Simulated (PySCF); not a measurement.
Cards and structures have been mixed up. Pair them.

Structures:
1. `[OH][Pt-2]([OH])([OH])([OH])([OH])[OH]`
2. `C#[C][GeH2][GeH2][GeH3]`
3. `[NH]=[Ta]([F])([F])[F]`
4. `C[C@H]1CS1`
5. `C[CH2][Sb]([CH3])[CH3]`
6. `O=Cc1cccc(F)c1`

Card P (geometry PBE0-D3(BJ)/def2-SVP):
- Rotational constants A, B, C: 11.720, 4.866, 3.952 GHz
- Static isotropic polarisability (PBE0/def2-SVPD): 56.5 au
- Vertical ionisation energy (ΔSCF PBE0/def2-SVPD): 8.80 eV
- Lowest triplet excitation (Tamm–Dancoff) (TDA PBE0/def2-SVPD): 4.43 eV
- Point group: C1

Card Q (geometry PBE0-D3(BJ)/def2-SVP):
- Rotational constants A, B, C: 3.618, 1.900, 1.686 GHz
- Static isotropic polarisability (wB97X-D/def2-SVPD): 97.0 au
- Vertical ionisation energy (ΔSCF wB97X-D/def2-SVPD): 8.32 eV
- HOMO energy (wB97X-D/def2-SVPD): -8.08 eV
- Lowest triplet excitation (Tamm–Dancoff) (TDA wB97X-D/def2-SVPD): 4.77 eV
- 13C chemical shifts (computed TMS as zero) by class (GIAO PBE0/pcSseg-1 (def2-TZVP on Sb)): 23.4 (1 C), 13.3 (1 C), 6.2 (2 C) ppm
- Dipole moment (wB97X-D/def2-SVPD): 0.69 D

Card R (geometry PBE0-D3(BJ)/def2-SVP):
* Rotational constants A, B, C: 2.133, 1.657, 1.656 GHz
* HOMO energy (PBE0/pcSseg-1 (def2-TZVP on Pt)): 2.91 eV
* Point group: S6

Card S (geometry PBE0-D3(BJ)/def2-SVP):
- Rotational constants A, B, C: 3.684, 1.116, 0.857 GHz
- Static isotropic polarisability (wB97X-D/def2-SVPD): 84.3 au
- Point group: Cs
- Largest of the computed one-bond spin–spin couplings (means over like bonds) (B3LYP/pcJ-1, spin–dipole term left out for some pairs): 19F–13C -318.1, 13C–1H +179.1, 13C–1H +176.2, 13C–1H +170.9, 13C–1H +170.5, 13C–1H +168.7 Hz
- 13C chemical shifts (computed TMS as zero) by class (GIAO KT3/pcSseg-1): 176.4 (1 C), 159.6 (1 C), 130.0 (1 C), 123.8 (1 C), 115.7 (1 C), 115.4 (1 C), 113.2 (1 C) ppm

Card T (geometry PBE0-D3(BJ)/def2-SVP):
- Rotational constants A, B, C: 1.724, 0.683, 0.534 GHz
- Static isotropic polarisability (PBE0/def2-SVPD): 123.3 au
- HOMO energy (PBE0/def2-SVPD): -7.62 eV
- Lowest triplet excitation (Tamm–Dancoff) (TDA PBE0/def2-SVPD): 4.86 eV
- Dipole moment (PBE0/def2-SVPD): 0.28 D
- Vertical ionisation energy (ΔSCF PBE0/def2-SVPD): 9.28 eV

Card U (geometry PBE0-D3(BJ)/def2-SVP):
* Rotational constants A, B, C: 3.154, 3.143, 2.749 GHz
* Static isotropic polarisability (PBE0/def2-SVPD): 44.3 au
* Strongest line among the 10 lowest singlet transitions (TDDFT PBE0/def2-SVPD): S5/S6 at 6.54 eV (190 nm, f = 0.070 summed over these states)
* Vertical ionisation energy (ΔSCF PBE0/def2-SVPD): 10.94 eV
* Lowest triplet excitation (Tamm–Dancoff) (TDA PBE0/def2-SVPD): 4.84 eV
* HOMO energy (PBE0/def2-SVPD): -8.77 eV
* Lowest singlet excitation (TDDFT PBE0/def2-SVPD): 5.42 eV (229 nm, f = 0.000)

All species are isolated and taken at one optimised geometry (atoms past krypton carry core potentials, spin–orbit coupling is left out). Electronic properties by PySCF. NMR classes are plain means over equivalent atoms (diastereotopic ones count apart unless rotation or inversion swaps them), as if these changed places fast.

Task: Which card belongs to which structure?

Result: P = 4, Q = 5, R = 1, S = 6, T = 2, U = 3. What ties each card to its structure:
- 1 (card R), [H6O6Pt]2-, monoisotopic mass 297.0 u, 7 heavy atoms: point group S6; a HOMO at 2.91 eV for the only species of charge -2; a prolate symmetric top (constants that symmetry makes equal differ by optimisation noise) with C = 1.656 GHz.
- 2 (card T), C2H8Ge3, monoisotopic mass 253.8 u, 5 heavy atoms: an asymmetric top with C = 0.534 GHz, the lowest such constant on the cards; polarisability 123.3 au for 116 electrons; dipole 0.28 D.
- 3 (card U), F3HNTa, monoisotopic mass 253.0 u, 5 heavy atoms: an oblate symmetric top (constants that symmetry makes equal differ by optimisation noise) with C = 2.749 GHz; polarisability 44.3 au for 108 electrons.
- 4 (card P), C3H6S, monoisotopic mass 74.0 u, 4 heavy atoms: an asymmetric top with C = 3.952 GHz, the highest such constant on the cards; polarisability 56.5 au for 40 electrons.
- 5 (card Q), C4H11Sb, monoisotopic mass 180.0 u, 5 heavy atoms: 4 C in 3 classes; the least shielded carbon (23.4 ppm) is a carbon bonded to C, Sb and 2 H; an asymmetric top with C = 1.686 GHz; polarisability 97.0 au for 86 electrons; dipole 0.69 D. NMR values of atoms bound to Sb lack the spin–orbit term that these neighbours bring.
- 6 (card S), C7H5FO, monoisotopic mass 124.0 u, 9 heavy atoms: 7 C in 7 classes; point group Cs; the least shielded carbon (176.4 ppm) is an aldehyde carbon; an asymmetric top with C = 0.857 GHz; polarisability 84.3 au for 64 electrons.

Wall times: PBE0/pcSseg-1 Sb:def2-TZVP NMR shielding (16 atoms), 26 s; KT3/pcSseg-1 NMR shielding (14 atoms), 33 s; TDDFT PBE0/def2-SVPD (3 runs, 6 to 13 atoms), 27 s to 3.9 min each; B3LYP/pcJ-1 indirect spin-spin coupling (14 atoms), 50 s; PBE0/pcSseg-1 Pt:def2-TZVP NMR shielding (13 atoms), 73 s; PBE0-D3(BJ)/def2-SVP geometry optimisation (6 runs, 6 to 16 atoms), 20 s to 5.3 min each; TDDFT wB97X-D/def2-SVPD (2 runs, 14 to 16 atoms), 69 s to 3.8 min each. They ran on one thread of various Arm Neoverse and Intel Xeon processors (where recorded). The times give a sense of scale, and aren't a controlled comparison. Some hosts were shared, so the times are rough.
